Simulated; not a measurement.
Reactions of CH8AlBSi2, SMILES `C[Si]1([SiH3])[BH][AlH]1`.

Isolated molecules relaxed with PBE0-D4/def2-TZVP; ΔE leaves out vibrations. CBS: MP2 limit from def2 TZ/QZ plus the TZ coupled-cluster correction, frozen cores. This one scheme is used for every species, atoms too. Functionals use def2-TZVPP. No spin–orbit coupling; open shells (•) take unrestricted orbitals. Spin–orbit coupling would lower the free atoms: a little for Al, B, C, Si. For Ge outer-core shells are correlated without core-valence functions, so the limit isn't a true one: a few kJ/mol of doubt a bond, and 10 to 20 or more in all where bonds break to atoms. Scalar relativity is left out up to krypton. Each species was taken in one conformer, which may not be the lowest. Close contacts that the SMILES don't draw, and that count in the energies: H···Al 1.90 Å in `C[Si]1([SiH3])[BH][AlH]1`; H···Al 1.99 Å in `[AlH2][CH]1[SiH2]B1[SiH3]`.

```tsv
reaction	ωB97X-V (eV)	CCSD/CBS(def2) (eV)	ωB97M-V (eV)	PBE0-D4 (eV)	CCSD(T)/CBS(def2) (eV)
`C[Si]1([SiH3])[BH][AlH]1` + `[CH3][AlH][O][SiH3]` → `[CH3][AlH][O][SiH2][SiH3]` + `C[SiH]1[BH][AlH]1`	0.56	0.58	0.55	0.61	0.60
`C[Si]1([SiH3])[BH][AlH]1` + H₂ → `C[SiH]1[BH][AlH]1` + SiH₄	0.29	0.26	0.25	0.45	0.34
`C[Si]1([SiH3])[BH][AlH]1` → Al• + B• + C• + 8 H• + 2 Si•	42.45	41.57	42.32	42.40	42.23
`C[Si]1([SiH3])[BH][AlH]1` + `N[Si](N)(O)O` → `N[Si](N)(O)O[SiH3]` + `C[SiH]1[BH][AlH]1`	-0.55	-0.61	-0.61	-0.34	-0.55
`C[Si]1([SiH3])[BH][AlH]1` + `C1[SiH2]S1` → `[SiH3][SiH]1CS1` + `C[SiH]1[BH][AlH]1`	0.45	0.44	0.43	0.49	0.46
`C[Si]1([SiH3])[BH][AlH]1` + `OB(O)F` → `OB(F)O[SiH3]` + `C[SiH]1[BH][AlH]1`	-0.37	-0.42	-0.43	-0.14	-0.36
`C[Si]1([SiH3])[BH][AlH]1` → `[AlH2][CH]1[SiH2]B1[SiH3]`	-0.04	0.00	0.00	0.25	0.08
`C[Si]1([SiH3])[BH][AlH]1` → `C[SiH]1[BH][AlH]1` + `[SiH2]`	3.09	2.91	2.87	3.23	3.00
`C[Si]1([SiH3])[BH][AlH]1` + `N=[C]1[CH2][GeH2]1` → `[SiH3]/N=[C]1/[CH2][GeH2]1` + `C[SiH]1[BH][AlH]1`	0.05	0.00	-0.03	0.16	0.02
`C[Si]1([SiH3])[BH][AlH]1` + H₂O → `C[Si]1(O)[BH][AlH]1` + SiH₄	-0.60	-0.56	-0.67	-0.38	-0.51
```

Largest T1 diagnostic: 0.018, for Al•.

Wall-clock times of runs on species here (2 to 14 atoms): PBE0-D4/def2-TZVPP single point (18 runs), 0.05 to 6 s each on 2 to 4 threads, plus one NVIDIA H100 GPU for one of the runs; PBE0-D4/def2-TZVP vibrational analysis (15 runs), 0.15 s to 4.2 min each on 2 to 4 threads. They ran on various AMD EPYC, Arm Neoverse and Intel Xeon processors (where recorded). Some hosts and some GPUs were shared with other jobs. The program was a development build.
